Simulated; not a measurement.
Minus the highest occupied eigenvalue as an estimate of the ionisation energy, Cu to Cu19+. The LB94 potential has the -1/r tail that LDA and GGA lack but no energy functional. Method: Dirac Kohn-Sham, LB94 model potential, spin-unpolarised, spherical densities, finite nucleus; open shells fill j = l - 1/2 first; Fermi nuclear charge, rms radius 3.8823 fm; computed with a radial shooting solver on a logarithmic mesh with Libxc functionals.

species  configuration   HOMO  -e(HOMO) (eV)  <r> (bohr)  IE, NIST (eV)       kind
Cu       [Ar] 3d10 4s1  4s1/2          9.076        2.68          7.726       exp.
Cu+          [Ar] 3d10  3d5/2         21.550       0.990         20.292       exp.
Cu2+          [Ar] 3d9  3d5/2         39.061       0.911          36.84       exp.
Cu3+          [Ar] 3d8  3d5/2         59.430       0.851          57.38  semi-emp.
Cu4+          [Ar] 3d7  3d5/2         82.274       0.803             80  semi-emp.
Cu5+          [Ar] 3d6  3d5/2         107.35       0.763            103  semi-emp.
Cu6+          [Ar] 3d5  3d5/2         134.49       0.728            139  semi-emp.
Cu7+          [Ar] 3d4  3d3/2         164.06       0.696            166     theory
Cu8+          [Ar] 3d3  3d3/2         195.08       0.669            198     theory
Cu9+          [Ar] 3d2  3d3/2         227.91       0.645          232.2  semi-emp.
Cu10+         [Ar] 3d1  3d3/2         262.48       0.623          265.3       exp.
Cu11+             [Ar]  3p3/2         364.38       0.642            367  semi-emp.
Cu12+     [Ne] 3s2 3p5  3p3/2         399.74       0.630          401.0  semi-emp.
Cu13+     [Ne] 3s2 3p4  3p3/2         436.04       0.619            436  semi-emp.
Cu14+     [Ne] 3s2 3p3  3p3/2         473.26       0.608            483  semi-emp.
Cu15+     [Ne] 3s2 3p2  3p1/2         515.75       0.592            519  semi-emp.
Cu16+     [Ne] 3s2 3p1  3p1/2         555.08       0.582            553  semi-emp.
Cu17+         [Ne] 3s2  3s1/2         634.38       0.587            633  semi-emp.
Cu18+         [Ne] 3s1  3s1/2         674.34       0.578         670.61  semi-emp.
Cu19+             [Ne]  2p3/2         1672.8       0.203           1691  semi-emp.

Reference values: NIST Atomic Spectra Database (exp. = measured, semi-emp. = semi-empirical, theory = theoretical value adopted there). Spin polarisation and multiplet splitting are left out.

Beside tabulated values, note that spin-unpolarised runs miss the spin-polarisation part of the exchange energy of open shells.

Run times: 20 timed runs behind this took 0.06 to 5.4 s of wall time each (median 0.095 s), on one thread (processor not recorded).
